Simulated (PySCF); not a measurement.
C₈H₆SSe, SMILES c1csc(-c2ccc[se]2)c1. Atoms are numbered in the order given.

```xyz
16

C     -1.2780     3.0430     0.0000
C     -0.0115     3.5657     0.0000
S      1.1838     2.3337     0.0000
C     -0.0138     1.0759     0.0000
C      0.3788    -0.3167     0.0000
C      1.6492    -0.8453     0.0000
C      1.7198    -2.2667     0.0000
C      0.5095    -2.9002     0.0000
Se    -0.8949    -1.6915     0.0000
C     -1.2806     1.6242     0.0000
H     -2.1805     3.6552     0.0000
H      0.2866     4.6132     0.0000
H      2.5382    -0.2100     0.0000
H      2.6665    -2.8106     0.0000
H      0.3211    -3.9731     0.0000
H     -2.1883     1.0178     0.0000
```
Charge 0, spin multiplicity 1.

Geometry optimised at PBE0-D3(BJ)/def2-SVP. Other conformers were not sampled.

These are HF/def2-SVP (PySCF) values and carry that method's errors.

Atomic charges (e):

```tsv
atom	meta-Löwdin	Mulliken	IAO	Löwdin
C1	-0.11	-0.03	-0.16	-0.06
C2	-0.22	-0.10	-0.29	-0.18
S3	0.23	0.09	0.31	0.41
C4	-0.10	-0.10	-0.14	-0.18
C5	-0.12	-0.17	-0.16	-0.17
C6	-0.12	-0.06	-0.16	-0.06
C7	-0.11	-0.01	-0.15	-0.06
C8	-0.24	-0.18	-0.32	-0.17
Se9	0.27	0.22	0.35	0.36
C10	-0.13	-0.04	-0.17	-0.07
H11	0.10	0.05	0.14	0.03
H12	0.12	0.09	0.16	0.03
H13	0.10	0.06	0.14	0.03
H14	0.10	0.06	0.14	0.03
H15	0.12	0.08	0.16	0.03
H16	0.10	0.06	0.14	0.03
```

Computed Mayer and Wiberg (Löwdin basis) orders of the bonds:
```csv
bond,Mayer,Wiberg
C1–C2,1.64,1.70
C2–S3,1.15,1.29
S3–C4,1.12,1.24
C4–C5,1.10,1.15
C5–C6,1.67,1.64
C6–C7,1.21,1.25
C7–C8,1.67,1.73
C5–Se9,1.10,1.20
C8–Se9,1.14,1.26
C1–C10,1.25,1.28
C4–C10,1.62,1.61
C1–H11,1.00,0.94
C2–H12,0.98,0.97
C6–H13,0.99,0.94
C7–H14,1.00,0.94
C8–H15,0.97,0.97
C10–H16,0.99,0.94
```
